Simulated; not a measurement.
Reactions of BGeH₅OSi, SMILES `[GeH3][SiH]1BO1`.

Gas-phase electronic energies from the program, PBE0-D4/def2-TZVP geometries. CBS: MP2 limit from def2 TZ/QZ plus the TZ coupled-cluster correction, frozen cores. This one scheme is used for every species. DFT in def2-TZVPP. def2 core potentials past Kr. For Br, Ge, In outer-core shells are correlated without core-valence functions, which leaves a few kJ/mol of doubt a bond. Scalar relativity is left out up to krypton. Each species was taken in one conformer, which may not be the lowest.

```csv
reaction,PBE-D4 (kJ/mol),ωB97X-V (kJ/mol),r2SCAN-D4 (kJ/mol),PBE0-D4 (kJ/mol),CCSD(T)/CBS(def2) (kJ/mol)
`[GeH3][SiH]1BO1` + `C1=CN1` → `[GeH3][N]1C=C1` + `B1O[SiH2]1`,45,36,40,46,35
`[GeH3][SiH]1BO1` + `FC([SiH3])Br` → `[SiH3][SiH]1BO1` + `F[CH]([GeH3])Br`,21,23,24,23,24
`[GeH3][SiH]1BO1` + SiH₄ → `[SiH3][SiH]1BO1` + GeH₄,11,13,13,12,16
`[GeH3][SiH]1BO1` + `[SiH3]B(Cl)Cl` → `ClB(Cl)[SiH2][GeH3]` + `B1O[SiH2]1`,-5,-5,-5,-6,-6
`[GeH3][SiH]1BO1` + `C=C[SiH2]S` → `C=C[SiH2][S][GeH3]` + `B1O[SiH2]1`,-22,-32,-27,-27,-32
`[GeH3][SiH]1BO1` + `O[SiH3]` → `[SiH3][O][GeH3]` + `B1O[SiH2]1`,3,-19,-9,-3,-15
`[GeH3][SiH]1BO1` + `C[NH][InH2]` → `C[N]([GeH3])[InH2]` + `B1O[SiH2]1`,28,12,20,24,7
`[GeH3][SiH]1BO1` + `N[SiH2]CO` → `OC[SiH]1BO1` + `N[SiH2][GeH3]`,12,11,12,12,12
`[GeH3][SiH]1BO1` + `N[SiH](F)F` → `F[SiH](F)[NH][GeH3]` + `B1O[SiH2]1`,26,8,18,22,10
`[GeH3][SiH]1BO1` + `CB(F)OC(C)=O` → `CB1O[SiH]1[GeH3]` + `CC(=O)OBF`,-7,-3,-4,-6,-5
```

Largest T1 diagnostic: 0.017, for `B1O[SiH2]1`.

Wall-clock times of runs on species here (5 to 13 atoms): PBE-D4/def2-TZVPP single point (25 runs), 0.6 to 3.9 s each on 2 to 4 threads, plus one NVIDIA H100 GPU for 4 of the runs; PBE0-D4/def2-TZVP vibrational analysis (18 runs), 9 s to 3.6 min each on 2 to 4 threads, plus one NVIDIA H100 GPU for 2 of the runs. They ran on various AMD EPYC, Arm Neoverse and Intel Xeon processors (where recorded). Some hosts and some GPUs were shared with other jobs. The program was a development build.
